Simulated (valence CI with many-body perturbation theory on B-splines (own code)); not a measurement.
**Cn98+: electric-dipole lines**

Level of theory: valence CI with perturbative core correlation (CI+MBPT): four valence electrons over a frozen Dirac-Fock core [Ne], radial functions for each j: 11 s, 11 p, 10 d, 8 f, 5 g, 2 h, with the one-electron correlation potential Σ1 (screened to all orders), the two-electron term Σ2, the three-electron term Σ3, Breit, model QED; selected single and double excitations, second order for the rest, scaled by the run's own slope (own B-spline code, finite nucleus).

No measured spectrum was set against this ion. As an estimate, large intervals hold to a few tenths of a per cent, small ones and those within an open d or f shell to about a per cent. Among the levels kept, up to 890 cm⁻¹ of a level comes from second order outside the variational space, and about a tenth of that is noise between levels of different J, which matters for small intervals. The start configuration was taken from a lighter ion of the sequence.

Lines 101 to 150 of 546 in falling wavelength, among levels below 771.91 Ry, chosen from the strongest by gf and those to the six lowest levels. Wavelengths and rates use the calculated energies. Electric multipoles are in the length gauge, E1 and E2 with the static RPA response of the core. Weak lines are less certain than strong ones. Lines between different terms over intervals too small for the method are left out, as are lines whose strength nearly cancels. Where a level lies close to another of its J and parity, the split of strength between their lines is uncertain. The highest levels of a list are the least certain.

Levels are named by their leading jj configuration (3d3/2^4 stands for four electrons in 3d with j = 3/2), which in mixed levels can hold well under half, so a name can repeat and another be missing. Letters in brackets count levels of one name in rising energy.

| λ vac (Å) | Upper | Lower | A (s⁻¹) | S (a.u.) |
| --- | --- | --- | --- | --- |
| 13.01 | (3p1/2^2 3p3/2 3d5/2) J=1 | (3p1/2^2 3p3/2^2) J=0 | 1.96e+12 | 6.40e-03 |
| 13.01 | (3s 3p3/2^2 3d5/2) J=3 [b] | (3s 3p3/2^3) J=2 | 9.56e+11 | 7.28e-03 |
| 13.01 | (3s^2 3p1/2 3d5/2) J=2 | (3s^2 3p1/2 3p3/2) J=1 | 3.16e+12 | 1.72e-02 |
| 13.01 | (3s 3p1/2 3d5/2^2) J=3 [a] | (3s 3p1/2 3p3/2 3d5/2) J=2 [b] | 8.06e+11 | 6.13e-03 |
| 12.99 | (3s 3p1/2 3d3/2 3d5/2) J=2 [c] | (3s 3p1/2 3p3/2 3d3/2) J=1 [c] | 1.57e+12 | 8.51e-03 |
| 12.99 | (3s 3p1/2 3p3/2 3d5/2) J=2 [c] | (3s 3p1/2 3p3/2^2) J=1 [a] | 3.22e+12 | 1.74e-02 |
| 12.99 | (3s 3p1/2^2 3d5/2) J=3 | (3s 3p1/2^2 3p3/2) J=2 | 2.91e+12 | 2.20e-02 |
| 12.96 | (3s 3p1/2 3d3/2 3d5/2) J=5 | (3s 3p1/2 3p3/2 3d3/2) J=4 | 3.04e+12 | 3.60e-02 |
| 12.96 | (3s 3p1/2 3d3/2 3d5/2) J=3 [a] | (3s 3p1/2 3p3/2 3d3/2) J=2 [a] | 2.65e+12 | 1.99e-02 |
| 12.95 | (3s 3p3/2^2 3d5/2) J=2 [c] | (3s 3p3/2^3) J=1 | 5.97e+12 | 3.20e-02 |
| 12.95 | (3p1/2^2 3p3/2 3d5/2) J=3 | (3p1/2^2 3p3/2^2) J=2 | 3.73e+12 | 2.80e-02 |
| 12.94 | (3s 3p1/2 3p3/2 3d5/2) J=1 [c] | (3s 3p1/2 3p3/2^2) J=1 [a] | 2.09e+12 | 6.72e-03 |
| 12.94 | (3s 3p1/2 3d5/2^2) J=2 [a] | (3s 3p1/2 3p3/2 3d5/2) J=3 [a] | 8.84e+11 | 4.73e-03 |
| 12.94 | (3s^2 3d3/2 3d5/2) J=1 | (3s^2 3p3/2 3d3/2) J=1 | 1.58e+12 | 5.06e-03 |
| 12.93 | (3s^2 3d3/2 3d5/2) J=1 | (3s^2 3p3/2 3d3/2) J=0 | 1.72e+12 | 5.51e-03 |
| 12.93 | (3s 3p1/2 3d3/2 3d5/2) J=4 [b] | (3s 3p1/2 3p3/2 3d3/2) J=3 [a] | 1.54e+12 | 1.48e-02 |
| 12.93 | (3s 3p1/2 3p3/2 3d5/2) J=3 [a] | (3s 3p1/2 3p3/2^2) J=2 [a] | 4.43e+12 | 3.31e-02 |
| 12.92 | (3s 3p1/2 3d3/2 3d5/2) J=2 [c] | (3s 3p1/2 3p3/2 3d3/2) J=1 [b] | 1.01e+12 | 5.39e-03 |
| 12.91 | (3s 3p1/2 3p3/2 3d5/2) J=2 [c] | (3s 3p1/2 3p3/2^2) J=2 [b] | 1.05e+12 | 5.55e-03 |
| 12.90 | (3s 3p1/2 3p3/2 3d5/2) J=1 [b] | (3s 3p1/2 3p3/2^2) J=0 | 1.93e+12 | 6.14e-03 |
| 12.88 | (3p1/2^2 3d3/2 3d5/2) J=4 | (3s 3p1/2 3d3/2^2) J=3 | 1.03e+12 | 9.74e-03 |
| 12.88 | (3s 3p1/2 3d3/2 3d5/2) J=1 [a] | (3s 3p1/2 3p3/2 3d3/2) J=1 [a] | 1.54e+12 | 4.87e-03 |
| 12.87 | (3s 3p1/2 3p3/2 3d5/2) J=3 [d] | (3s 3p1/2 3p3/2^2) J=2 [b] | 3.49e+12 | 2.57e-02 |
| 12.87 | (3p1/2^2 3d5/2^2) J=4 | (3s 3p1/2 3d3/2 3d5/2) J=4 [b] | 4.86e+11 | 4.60e-03 |
| 12.86 | (3s^2 3p3/2 3d5/2) J=3 | (3s^2 3p3/2^2) J=2 | 5.76e+12 | 4.24e-02 |
| 12.86 | (3s 3p1/2 3d3/2 3d5/2) J=2 [a] | (3s 3p1/2 3p3/2 3d3/2) J=2 [a] | 1.27e+12 | 6.66e-03 |
| 12.86 | (3s 3p1/2 3d3/2 3d5/2) J=4 [c] | (3s 3p1/2 3p3/2 3d3/2) J=4 | 4.66e+11 | 4.39e-03 |
| 12.84 | (3s 3p1/2 3d5/2^2) J=1 [b] | (3s 3p1/2 3p3/2 3d5/2) J=1 [c] | 1.91e+12 | 5.99e-03 |
| 12.83 | (3s 3p1/2 3d3/2 3d5/2) J=1 [a] | (3s 3p1/2 3p3/2 3d3/2) J=0 | 1.77e+12 | 5.53e-03 |
| 12.82 | (3s^2 3d5/2^2) J=0 | (3s^2 3p3/2 3d5/2) J=1 | 7.74e+12 | 8.05e-03 |
| 12.82 | (3p1/2^2 3d5/2^2) J=2 | (3p1/2^2 3p3/2 3d5/2) J=2 | 2.83e+12 | 1.47e-02 |
| 12.81 | (3s 3p1/2 3d3/2 3d5/2) J=4 [d] | (3s 3p1/2 3p3/2 3d3/2) J=3 [c] | 2.08e+12 | 1.94e-02 |
| 12.81 | (3s 3p1/2 3p3/2 3d5/2) J=4 [c] | (3s 3p1/2 3p3/2^2) J=3 | 2.92e+12 | 2.72e-02 |
| 12.80 | (3s 3p1/2 3d5/2^2) J=3 [a] | (3s 3p1/2 3p3/2 3d5/2) J=3 [b] | 3.38e+12 | 2.45e-02 |
| 12.79 | (3s^2 3d3/2 3d5/2) J=4 | (3s^2 3p3/2 3d3/2) J=3 | 3.17e+12 | 2.95e-02 |
| 12.79 | (3s 3p1/2 3d5/2^2) J=1 [b] | (3s 3p1/2 3p3/2 3d5/2) J=2 [c] | 1.38e+12 | 4.27e-03 |
| 12.78 | (3s 3p1/2 3d5/2^2) J=2 [b] | (3s 3p1/2 3p3/2 3d5/2) J=2 [b] | 2.08e+12 | 1.07e-02 |
| 12.76 | (3p1/2^2 3d5/2^2) J=0 | (3p1/2^2 3p3/2 3d5/2) J=1 | 4.53e+12 | 4.64e-03 |
| 12.75 | (3s^2 3d5/2^2) J=2 | (3s^2 3p3/2 3d5/2) J=2 | 4.49e+12 | 2.30e-02 |
| 12.74 | (3s^2 3d5/2^2) J=4 | (3s^2 3p3/2 3d5/2) J=4 | 1.81e+12 | 1.66e-02 |
| 12.74 | (3s 3p1/2 3d5/2^2) J=2 [a] | (3s 3p1/2 3p3/2 3d5/2) J=2 [a] | 4.05e+12 | 2.06e-02 |
| 12.72 | (3s 3p3/2^2 3d5/2) J=3 [c] | (3s 3p3/2^3) J=2 | 4.34e+12 | 3.09e-02 |
| 12.72 | (3s 3p1/2 3d5/2^2) J=5 | (3s 3p1/2 3p3/2 3d5/2) J=5 | 1.65e+12 | 1.84e-02 |
| 12.67 | (3p1/2^2 3d5/2^2) J=4 | (3s 3p1/2 3d3/2 3d5/2) J=4 [a] | 8.05e+11 | 7.27e-03 |
| 12.67 | (3p1/2^2 3d3/2 3d5/2) J=3 | (3s 3p1/2 3d3/2^2) J=2 [a] | 7.92e+11 | 5.57e-03 |
| 12.66 | (3s 3p3/2^2 3d5/2) J=2 [b] | (3s 3p3/2^3) J=2 | 8.01e+11 | 4.01e-03 |
| 12.65 | (3s 3p1/2 3d5/2^2) J=1 [a] | (3s 3p1/2 3p3/2 3d5/2) J=1 [a] | 1.72e+12 | 5.16e-03 |
| 12.64 | (3s 3p1/2 3d3/2 3d5/2) J=4 [d] | (3s 3p1/2 3p3/2 3d3/2) J=3 [b] | 8.66e+11 | 7.77e-03 |
| 12.64 | (3s 3p1/2^2 3d5/2) J=2 | (3s 3p1/2^2 3p3/2) J=2 | 4.16e+11 | 2.07e-03 |
| 12.62 | (3s 3p1/2 3d5/2^2) J=4 [a] | (3s 3p1/2 3p3/2 3d5/2) J=4 [a] | 1.75e+12 | 1.57e-02 |

The calculation behind this took 2.2 min on one thread of Arm Neoverse V2. The host was shared, so the time is rough.
